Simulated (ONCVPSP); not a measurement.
An odd input for ONCVPSP 4.0.1 (plutonium)

Command:

```bash
oncvpsp.x < Pu.dat > Pu.out
```

Input:

```
# ATOM AND REFERENCE CONFIGURATION
# atsym  z   nc   nv     iexc    psfile
  Pu 94.00   13    4  -001012      upf
#
#   n    l    f
    1    0    2.00
    2    0    2.00
    2    1    6.00
    3    0    2.00
    3    1    6.00
    3    2   10.00
    4    0    2.00
    4    1    6.00
    4    2   10.00
    4    3   14.00
    5    0    2.00
    5    1    6.00
    5    2   10.00
    5    3    6.00
    6    0    2.00
    6    1    6.00
    7    0    1.00
#
# PSEUDOPOTENTIAL AND OPTIMIZATION
# lmax
    3
#
#   l,   rc,      ep,       ncon, nbas, qcut
    0    1.95    0.00    3    8    5.80
    1    2.80    0.00    7    7    5.40
    2    2.65    0.09    3    6    4.10
    3    1.80    0.00    5    9   10.60
#
# LOCAL POTENTIAL
# lloc, lpopt,  rc(5),   dvloc0
    4    3    1.50    2.00
#
# VANDERBILT-KLEINMAN-BYLANDER PROJECTORs
# l, nproj, debl
    0    2    2.80
    1    2    0.30
    2    2    2.30
    3    2    2.80
#
# MODEL CORE CHARGE
# icmod, fcfact, rcfact
    3    4.50    1.35
#
# LOG DERIVATIVE ANALYSIS
# epsh1, epsh2, depsh
   -4.00    5.00    0.02
#
# OUTPUT GRID
# rlmax, drl
    6.00    0.01
#
# TEST CONFIGURATIONS
# ncnf
    4
# nvcnf
#   n    l    f
    4
    5    3    6.00
    6    0    2.00
    6    1    6.00
    7    0    2.00
#
    4
    5    3    6.00
    6    0    2.00
    6    1    6.00
    7    0    0.00
#
    4
    5    3    5.00
    6    0    2.00
    6    1    6.00
    7    0    0.00
#
    5
    5    3    6.00
    6    0    2.00
    6    1    6.00
    7    0    0.00
    6    2    1.00
#
```

This is an input that runs to its end, with one change: ncon of l = 1 set to 7. The unchanged file is no sound one. Note: no bound ghost flagged; GHOST(+) flagged for s at 109.2 eV.

How does the run end?

The program refuses the input: "test_data: must have 3 <= ncon <= 5, l= 1".

```
ONCVPSP  (Optimized Norm-Conservinng Vanderbilt PSeudopotential)
scalar-relativistic version 4.0.1

test_data: must have 3 <= ncon <= 5, l=   1
test_data: must have ncon+3 <= nbas <= ncon+5, l=   1
 for nproj=2
ERROR: test_data found   2 ERROR; stopping
```
